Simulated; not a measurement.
Start from `C[SiH]1[CH2][AlH]1` and change one atom or group to get `Cl[SiH]1[CH2][AlH]1`.

PBE0-D4/def2-TZVP geometries, multiplicity 1.

```tsv
property	`C[SiH]1[CH2][AlH]1`
HOMO energy (PBE/def2-TZVPP) / eV	-4.84
ideal-gas entropy at 298 K and 1 bar (rigid rotor, harmonic PBE0-D4/def2-TZVP) / J/(mol·K)	337
LUMO energy (PBE0/def2-TZVPP) / eV	-1.68
size of the dipole moment (ωB97M-V/def2-TZVPP) / D	0.62
HOMO–LUMO gap (ωB97M-V/def2-TZVPP) / eV	7.71
LUMO energy (PBE/def2-TZVPP) / eV	-2.45
```

(1) What does the change do to each property? (Best estimate.)

Answers

(1) Computed: 
| property | `Cl[SiH]1[CH2][AlH]1` | shift |
| --- | --- | --- |
| HOMO energy (PBE/def2-TZVPP) / eV | -5.23 | -0.39 |
| ideal-gas entropy at 298 K and 1 bar (rigid rotor, harmonic PBE0-D4/def2-TZVP) / J/(mol·K) | 333 | -4 |
| LUMO energy (PBE0/def2-TZVPP) / eV | -2.04 | -0.36 |
| size of the dipole moment (ωB97M-V/def2-TZVPP) / D | 2.37 | 1.75 |
| HOMO–LUMO gap (ωB97M-V/def2-TZVPP) / eV | 7.80 | 0.09 |
| LUMO energy (PBE/def2-TZVPP) / eV | -2.80 | -0.35 |

With PBE0 the HOMO falls by 0.42 eV and the LUMO falls by 0.36 eV, so the gap widens by about 0.06 eV. PBE moves the HOMO by -0.39 eV and ωB97M-V by -0.41 eV. The zero-point energy changes by -91.8 kJ/mol with -9 modes. Dipoles are sizes alone; their direction can turn.

Wall-clock times of runs on species here (8 to 11 atoms): PBE0-D4/def2-TZVPP single point (2 runs), 3.2 to 4.3 s each; B97M-V/def2-TZVPP single point (2 runs), 9 to 14 s each; PBE0-D4/def2-TZVP relaxation (2 runs), 51 to 57 s each; PBE0-D4/def2-TZVP vibrational analysis (2 runs), 2.3 to 2.4 min each. They ran on 2 threads of AMD EPYC 9B14 or Arm Neoverse V1. The hosts were shared, so the times are rough. The program was a development build.
